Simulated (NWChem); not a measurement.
```
                SMILES  formula  geometry optimised at
-  -------------------  -------  ---------------------
A               F[Se]S    HSeSF          PBE0/def2-SVP
B               F[Te]S    HTeSF          PBE0/def2-SVP
C  [OH][Al]([OH])[PH2]  AlPH4O2          PBE0/def2-SVP
D          [SH][Zn][F]    ZnHSF          PBE0/def2-SVP
```

Task: Rank by lowest singlet excitation energy, lowest first, as NWChem gives it at CAM-B3LYP/def2-SVPD, TDA; def2 core potentials past Kr. Flexible species stand in one conformer each, which need not be the lowest.

Result: B (2.86 eV), A (3.57 eV), D (4.99 eV), C (5.95 eV)
